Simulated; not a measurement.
Problem. Fl34+, configuration [Kr] 4d10 4f14 5s2 5p(1/2: 2, 3/2: 3) 5d10 5f(5/2: 3, 7/2: 0) (not the ground configuration). Calculated with a radial shooting solver on a logarithmic mesh with Libxc functionals: Dirac Kohn-Sham, PBE, spin-unpolarised, spherical densities, finite nucleus; Fermi nuclear charge, rms radius 6.1 fm (estimated from 0.836 A^(1/3) + 0.57 fm).

Spin-orbit splittings of the eigenvalues, e(l+1/2) - e(l-1/2), with zeta = 2 splitting/(2l+1) and mean radii in bohr:

shell  occ.  splitting (eV)  zeta (eV)  <r> j=l-1/2  <r> j=l+1/2
2p        6           12020       8010      0.02992      0.04369
3p        6            2917       1945      0.09519       0.1197
3d       10           486.8      194.7       0.1019       0.1084
4p        6               ?          ?       0.2161       0.2599
4d       10           134.6      53.84       0.2506       0.2620
4f       14           40.31      11.52       0.2401       0.2454
5p        5           267.2      178.1       0.4302       0.5021
5d       10           41.40      16.56       0.5155       0.5334
5f        3           11.27      3.219       0.5544       0.5621

Estimate the 4p splitting.

Solution. 844.6 eV (zeta = 563.1 eV).

Cost: the run behind this needed 0.12 s on one thread (processor not recorded).
